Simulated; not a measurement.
Program: an electronic-structure code.

Input file:

```yaml
accuracy: low
crystal:
  lattice:
    - [7.67918, 0.0, 0.0]
    - [3.83959, 6.650365, 0.0]
    - [0.0, 0.0, 19.418765]
  atoms:
    - { symbol: H, position: [0.1666667, 0.1666667, 0.0514966] }
    - { symbol: H, position: [0.6666667, 0.1666667, 0.0514966] }
    - { symbol: H, position: [0.1666667, 0.6666667, 0.0514966] }
    - { symbol: H, position: [0.6666667, 0.6666667, 0.0514966] }
    - { symbol: Si, position: [0.1666667, 0.1666667, 0.1287415] }
    - { symbol: Si, position: [0.6666667, 0.1666667, 0.1287415] }
    - { symbol: Si, position: [0.1666667, 0.6666667, 0.1287415] }
    - { symbol: Si, position: [0.6666667, 0.6666667, 0.1287415] }
    - { symbol: Si, position: [-0.1666667, 0.3333333, 0.1691021] }
    - { symbol: Si, position: [0.3333333, 0.3333333, 0.1691021] }
    - { symbol: Si, position: [-0.1666667, 0.8333333, 0.1691021] }
    - { symbol: Si, position: [0.3333333, 0.8333333, 0.1691021] }
    - { symbol: Si, position: [-0.1666667, 0.3333333, 0.2901838] }
    - { symbol: Si, position: [0.3333333, 0.3333333, 0.2901838] }
    - { symbol: Si, position: [-0.1666667, 0.8333333, 0.2901838] }
    - { symbol: Si, position: [0.3333333, 0.8333333, 0.2901838] }
    - { symbol: Si, position: [0.0, 0.0, 0.3305444] }
    - { symbol: Si, position: [0.5, 0.0, 0.3305444] }
    - { symbol: Si, position: [0.0, 0.5, 0.3305444] }
    - { symbol: Si, position: [0.5, 0.5, 0.3305444] }
    - { symbol: Cl, position: [0.4233765, 0.9134839, 0.5827416] }
    - { symbol: H, position: [0.4075927, 0.7657081, 0.6059151] }
basis:
  ecutwfc: 420.0
kpoints:
  mp_grid: { grid: [2, 2, 1] }
hamiltonian:
  xc: pbesol
  pseudopotentials: { kind: paw, paw: { folder: soft_1 } }
scf:
  occupations: { method: fermi_dirac, width: 0.05 }
  lower_state_search: "off"
  max_iter: 96
md:
  timestep: 0.5
  n_steps: 25
  ensemble: nve
  initial_velocities: zero
  seed: 624147
  initial_site_velocities:
    - { site: 20, velocity: [0.0, 0.0, -0.007275] }
    - { site: 21, velocity: [0.0, 0.0, -0.007275] }
  constraints: [{ sites: [0, 1, 2, 3, 4, 5, 6, 7] }]
  friction: 0.01
```

Launched with:

```bash
$ dft run input.yaml --threads 1 --pin off --max-ram 3072MiB --backend cpu --events-out ev --progress --plain --runs-dir out
```

**Question.** Does this input run?

**Answer.** The program refused the input.

```
Error: invalid value for `md.friction`: only applies to ensemble: nvt_langevin or npt_langevin — drop it or switch ensemble
```

Timing: the PBEsol dynamics run behind this (22 atoms in its input) lasted 0.03 s of wall time on one thread of Arm Neoverse V1. The host was shared, so the time is rough. The program was a development build.
